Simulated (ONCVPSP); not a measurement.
# Pseudopotential generation for thulium (Tm): ONCV, PBEsol, fully relativistic.

ONCVPSP 4.0.1 input, shortened (lines: element, Z, core and valence counts, functional; n l f; lmax; l rc ep ncon nbas qcut; lloc lpopt rc5 dvloc0; l nproj debl; icmod fcfact rcfact), PBEsol, fully relativistic:

```
  Tm 69.00   10    4  -116133      upf
    1    0    2.00
    2    0    2.00
    2    1    6.00
    3    0    2.00
    3    1    6.00
    3    2   10.00
    4    0    2.00
    4    1    6.00
    4    2   10.00
    4    3   12.00
    5    0    2.00
    5    1    6.00
    5    2    1.00
    6    0    1.00
    2
    0    1.75    0.00    5   10    6.60
    1    2.20    0.00    4    8    5.90
    2    2.60    0.00    3    7    6.20
    4    4    1.25    0.00
    0    2    1.20
    1    2    2.90
    2    1    1.10
    1    0.45    0.00
```

Open shells are filled in proportion to 2j + 1.

All-electron outer shells of the reference configuration (PBEsol, scalar-relativistic, ld1.x):

```csv
shell,level (eV),outermost node (bohr),outermost maximum (bohr)
5s,-64.33,0.59,1.08
5p,-37.05,0.63,1.24
4f,-16.23,–,0.49
6s,-9.95,1.46,2.98
5d,-8.07,0.71,1.83
```

Question: Does the generator finish with these settings?

Answer: Yes, a potential is produced and its reference levels are reproduced.

Question: Estimate the cutoffs (Ha) at which the residual kinetic energy of the hardest occupied pseudo-wave falls to 1 and 0.1 mHa per electron.

Answer: 18 Ha and 21 Ha.

Question: What does a ghost test show?

Answer: No bound ghost flagged; GHOST(+) flagged for s at 199.6 eV.

Its largest configuration-test error is -123 meV (5s2 5p6 5d0 6s0). 1 of 4 tests not solved or not reliable.

Cost: the ONCVPSP run behind this took 6.1 s (wall time) on one thread (processor not recorded).
